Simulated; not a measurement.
The numbers below are computed, except where a source is named.
Cm III, 94 electrons, occupied as [Rn] 5f7 6d1 (not the ground configuration). Level of theory: scalar-relativistic Kohn-Sham, r2SCAN, spin-polarised, spherical densities, finite nucleus; open shells are filled with parallel spins first (spin-orbit coupling, left out, can overturn this in heavy ions); meta-GGA in the generalised Kohn-Sham scheme; Fermi nuclear charge, rms radius 5.8153 fm (a radial shooting solver on a logarithmic mesh with Libxc functionals).

Normalised radial functions P(r) = r R(r), r in bohr:

```
   r/bohr * 6s down, o 6p up, + 6d down (the largest magnitude, 1.03, reaches the edge; | marks zero, & curves that meet)
0.0007158                             & *
0.0008333                             & *
0.0009701                             & *
 0.001138                             & *
 0.001325                             & *
 0.001543                             &  *
 0.001811                             &  *
 0.002108                             &  *
 0.002454                             &  *
 0.002857                             &  *
 0.003352                             &  *
 0.003903                             +o  *
 0.004543                             +o  *
 0.005332                             +o  *
 0.006207                             +o *
 0.007226                             +o *
  0.00848                             + o*
 0.009872                             + &
  0.01149                             +* o
  0.01349                             &  o
   0.0157                            *+  o
  0.01828                           * +   o
  0.02145                          *  |+  o
  0.02497                         *   |+   o
  0.02907                        *    |+   o
  0.03411                        *    | + o
  0.03971                        *    | +o
  0.04623                         *   | &
  0.05425                            *o  +
  0.06316                           o |* +
  0.07353                         o   |   &
   0.0856                        o    |   + *
   0.1005                       o     |  +    *
   0.1169                       o     | +    *
   0.1361                         o   |+ *
   0.1598                           *+o
    0.186                      *   +  |   o
   0.2165                   *    +    |      o
   0.2541                   *    +    |        o
   0.2958                       *+    |      o
   0.3444                           + | &
   0.4041                         o   |+        *
   0.4704                   o         |    +         *
   0.5477                o            |      +      *
   0.6427                  o          |      *+
   0.7482                        o *  |      +
    0.871               *             |   &
    1.022      *                    + |            o
     1.19  *                   +      |                   o
    1.385   *             +           |                       o
    1.626       *     +               |                       o
    1.893           + *               |                   o
    2.203           +       *         |               o
    2.565            +          *     |          o
     3.01               +          *  |     o
    3.504                 +          *|  o
    4.079                    +        *o
    4.787                       +     &
    5.573                         +   &
    6.488                           + &
    7.613                            +&
    8.863                             &
```

6s down: eigenvalue -67.762 eV, 5 radial nodes at r = 0.0142, 0.0591, 0.152, 0.333, 0.717 bohr, <r> = 1.37 bohr, 90 % of the charge inside 1.95 bohr. 6p up: eigenvalue -41.806 eV, 4 radial nodes at r = 0.0562, 0.159, 0.364, 0.818 bohr, <r> = 1.66 bohr, 90 % of the charge inside 2.39 bohr. 6d down (empty): eigenvalue -12.115 eV, 3 radial nodes at r = 0.146, 0.386, 0.978 bohr, <r> = 2.63 bohr, 90 % of the charge inside 4.03 bohr.

The calculation behind this needed 0.27 s (wall time) on one thread (processor not recorded).
